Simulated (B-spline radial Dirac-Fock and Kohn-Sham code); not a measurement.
Compton profile of Ac⁴⁴⁺

System: the Ac⁴⁴⁺ ion in the configuration [Kr] 4d9.

The run's input, task.json:

```json
{"items": [{
  "Z": 89,
  "q": 44,
  "cfg": [[1, 0, 2], [2, 0, 2], [2, 1, 6], [3, 0, 2], [3, 1, 6], [3, 2, 10], [4, 0, 2], [4, 1, 6], [4, 2, 9]],
  "A": 227,
  "rrms": 5.6697,
  "do": ["scatter"],
  "s": [0.0, 0.05, 0.1, 0.15, 0.2, 0.25, 0.3, 0.35, 0.4, 0.45, 0.5, 0.6, 0.7, 0.8, 0.9, 1.0, 1.1, 1.2, 1.4, 1.6, 1.8, 2.0, 2.5, 3.0, 3.5, 4.0, 5.0, 6.0],
  "pz": [0, 0.1, 0.14, 0.2, 0.27, 0.38, 0.53, 0.74, 1.0, 1.5, 2.0, 2.8, 4.0, 5.5, 7.7, 11.0, 15.0, 21.0, 30.0, 41.0, 58.0],
  "hv_scatter": [1000, 2000, 8047.8, 10000, 20000, 30000, 50000, 500000]
}]}
```

Command: `python xray_run.py task.json out`

These are calculated numbers from a radial finite-basis atomic code; the model is the impulse approximation on relativistic Hartree-Fock (Dirac-Fock) wave functions, averaged over the configuration. pz is in atomic units of momentum; subshell profiles are per electron, for a selection of subshells; open shells are spread over both j values by their weights.

```
  pz  J total  J 1s1/2   J 3d3/2   J 4d3/2   J 4d5/2
   0    1.905  0.00782    0.0251    0.0539    0.0549
0.53    1.900  0.00782    0.0251    0.0539    0.0549
0.74    1.896  0.00782    0.0251    0.0539    0.0549
   1    1.888  0.00782    0.0251    0.0539    0.0549
 1.5    1.866  0.00782    0.0251    0.0539    0.0549
   2    1.836  0.00781    0.0251    0.0538    0.0549
 2.8    1.767  0.00780    0.0251    0.0536    0.0546
   4    1.620  0.00779    0.0251    0.0520    0.0529
 5.5    1.382  0.00775    0.0250    0.0462    0.0465
 7.7    1.019  0.00769    0.0245    0.0304    0.0298
  11   0.6518  0.00755    0.0223   0.00970   0.00903
  15   0.4329  0.00732    0.0174   0.00310   0.00315
  21   0.2499  0.00688   0.00937   0.00269   0.00274
  30   0.1158  0.00607   0.00282   0.00113   0.00105
  41  0.05205  0.00499  0.000609  0.000260  0.000221
  58  0.01995  0.00344  7.15e-05  3.04e-05  2.29e-05
```

J(0) = 1.905. The 4d5/2 subshell gives the largest part, 16 %.

Mean momentum ⟨p⟩ by subshell (a.u.): 1s1/2 105, 2s1/2 37.2, 2p1/2 48.4, 2p3/2 39.7, 3s1/2 18.8, 3p1/2 22.3, 3p3/2 19.7, 3d3/2 23.6, 3d5/2 22.8, 4s1/2 11.0, 4p1/2 12.3, 4p3/2 11.4, 4d3/2 12.9, 4d5/2 12.6.
